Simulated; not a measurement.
`CCB(Cl)Cl` + H₂S → `CCB(S)Cl` + HCl  (ligand exchange at a B–Cl bond)

Isolated molecules relaxed with PBE0-D4/def2-TZVP; ΔE leaves out vibrations. CBS: MP2 limit from def2 TZ/QZ plus the TZ coupled-cluster correction, frozen cores. This one scheme is used for every species. DFT in def2-TZVPP. Each species was taken in one conformer, which may not be the lowest.

CCSD(T)/CBS gives +10.6 kJ/mol.

(1) Another level gave +12.1 kJ/mol. Which?
A. HF/def2-TZVPP
B. r2SCAN-D4/def2-TZVPP
C. BHLYP/def2-TZVPP
D. revPBE-D4/def2-TZVPP

Largest T1 diagnostic among the species: 0.012.

Results:

(1) B. r2SCAN-D4 12.1, BHLYP 16.5, HF/def2-TZVPP 20.6, revPBE-D4 7.5 kJ/mol.

In def2-TZVPP, CCSD(T) changes the Hartree–Fock value by −9.4 kJ/mol (the triples alone add −1.6 kJ/mol) and MP2 changes it by −9.7 kJ/mol. At CCSD(T), def2-SVP lies +5.8 kJ/mol from the extrapolated value and def2-TZVPP +0.7 kJ/mol. Leaving LDA and LC-ωPBE aside and taking each functional with its dispersion term where it has one, the values, not all of them listed here, spread over 7.1 kJ/mol, from revPBE-D4 to ωB97M-V.

CCSD(T)/CBS has its own doubt, a few kJ/mol and more with outer-core shells, so smaller differences from it don't rank the levels.

Wall times of runs on species here (2 to 11 atoms): revPBE-D4/def2-TZVPP single point (4 runs), 0.15 to 2.3 s each; PBE0-D4/def2-TZVP vibrational analysis (4 runs), 1.5 s to 2.8 min each. They ran on 2 to 4 threads of Arm Neoverse V1 (where recorded). Some hosts were shared, and the program was a development build.
